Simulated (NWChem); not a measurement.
```json
[
 {"": "A", "SMILES": "N#CC1=C[SiH2]O1", "formula": "C3H3NOSi", "geometry optimised at": "PBE-D3(BJ)/def2-SVP"},
 {"": "B", "SMILES": "[Cl][Al]([F])[F]", "formula": "AlClF2", "geometry optimised at": "PBE0/def2-SVP"},
 {"": "C", "SMILES": "[Cl][Ga]", "formula": "GaCl, singlet", "geometry optimised at": "B3LYP/6-31G* (spherical d)"},
 {"": "D", "SMILES": "Br[Se][SiH3]", "formula": "SiH3SeBr", "geometry optimised at": "PBE-D3(BJ)/def2-SVP"}
]
```

Rank by lowest singlet excitation energy, lowest first, as NWChem gives it at PBE/6-31G*, full TDDFT. Flexible species stand in one conformer each, which need not be the lowest.

D (2.38 eV), A (4.30 eV), C (4.69 eV), B (6.21 eV)
